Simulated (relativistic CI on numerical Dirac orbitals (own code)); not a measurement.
# Sg86+: sensitivity of the levels to the model

Base calculation: Dirac-Coulomb-Breit CI, orbitals from a KLI potential per configuration, model QED, unscaled Slater integrals.

Configuration list (outside the closed core [Ne]): 3s²3p⁶3d², 3s²3p⁵3d³, 3s3p⁶3d³, 3s²3p⁶3d4s, 3s²3p⁶3d4p, 3s²3p⁶3d4d, 3s²3p⁵3d²4s, 3s²3p⁶3d4f, 3s²3p⁵3d²4p, 3s²3p⁶4s², 3s²3p⁵3d²4d, 3p⁶3d⁴, 3p⁵3d⁵, 3p⁵3d⁴4s. Double excitations out of closed p, d and f shells are left out; levels of such configurations are missing from the list, as are those of other unlisted configurations, and high levels can miss mixing partners. These lack a partner that the ground configuration has and come out too high: 3s²3p⁵3d²4p, 3s²3p⁵3d²4d.

Variants: (1) valence Slater integrals scaled by 0.9; (2) configuration mixing switched off. Shifts of the energy above 3s²3p⁶3d² ³F2, in eV, for the lowest level and the first level of each name with at least 55 % of one term (blank where a level changes its place among those of its configuration and J or its character, or is not in the variant):

| Level | Base | Δ(1) | Δ(2) |
| --- | --- | --- | --- |
| 3s²3p⁶3d² ³F2 | 0.00 | 0.00 | 0.00 |
| 3s²3p⁶3d² ³P0 | 41.24 | -3.70 | +0.30 |
| 3s²3p⁶3d² ³F3 | 395.98 | +0.57 | -0.18 |
| 3s²3p⁶3d² ¹G4 | 417.22 | -1.79 | -0.10 |
| 3s²3p⁶3d² ³P1 | 422.73 | -1.73 | +0.23 |
| 3s²3p⁶3d² ³F4 | 804.25 | -0.10 | -0.23 |
| 3s²3p⁶3d² ¹S0 | 859.14 | -4.98 | +0.05 |
| 3s²3p⁵3d³ ³I°7 | 1241.50 | +1.45 | -1.02 |

At this charge energies of transitions that change n are usually good to better than 1 %, and those within a shell (Δn = 0) to a few per cent.

Ionisation energy from the two ground configurations alone: base 12775.2 eV. The NIST ASD value (theoretical) is 12780 eV.

LS names give the leading component of a level, which can be under half, so a name can repeat, a term be missing and a line seem to break the LS rules.

Timing: 3 timed runs behind this needed 0.7 to 0.74 s of wall time each, on one thread of Intel Xeon 6975P-C (Granite Rapids). The hosts were shared with other jobs.
